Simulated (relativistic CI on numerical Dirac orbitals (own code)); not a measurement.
# Sensitivity of the levels of Ac¹¹⁺ to α and to the nuclear radius

These numbers are calculated, not measured: Dirac-Coulomb-Breit CI, orbitals from a KLI potential per configuration, derivatives by finite differences, unscaled Slater integrals, QED left out (own radial code, finite nucleus).

Configurations in the expansion (outside the closed core [Xe] 4f14): 5d10, 5d9 6s, 5d9 5f, 5d9 6p. Double excitations out of closed p, d and f shells are left out; levels of such configurations are missing from the list, as are those of other unlisted configurations, and high levels can miss mixing partners.

With x = (α/α₀)² − 1 an excitation energy changes as ω = ω₀ + qx; K = 2q/ω₀ is the relative enhancement. Terms are leading LS components, so labels can repeat. The field-shift factor is F = δν/δ⟨r²⟩ for the transition from the lowest level.

Lowest level 5d10 1S_0.

```
       Level  ω₀ (cm⁻¹)  q (cm⁻¹)  F (GHz/fm²)
 5d9 6s 3D_3     435919   -228300          597
 5d9 6s 3D_2     442598   -224000          587
 5d9 6s 3D_1     487954   -177400          603
 5d9 6s 1D_2     493105   -175100          593
5d9 6p 3P°_2     596128   -188600         99.2
5d9 6p 3F°_3     599763   -188400         99.2
5d9 6p 3F°_2     648454   -138200          105
5d9 6p 3D°_1     655838   -133400          103
5d9 6p 3F°_4     684064    -64990           52
5d9 6p 1D°_2     689971    -66680         53.2
5d9 6p 1P°_1     690105    -62910         53.1
5d9 5f 3P°_0     693727    -19480         39.7
5d9 6p 3D°_3     696087    -64820         52.2
```

At this charge transitions that keep the count of f electrons are usually good to a few per cent. Levels and lines within the n = 5 or 6 shells can be off by up to 10 % or somewhat more, and those that change n by about 2 %, since core polarisation is missing. Levels that differ in their count of f electrons can be misplaced by several ten thousand cm⁻¹, since the correlation energy of f electrons is missing or only estimated; rates across such gaps can be off by orders of magnitude.

Question: Which transition from the lowest level has the largest |K|?

Answer: 5d9 6s 3D_3 at 435919 cm⁻¹, K = -1.05.
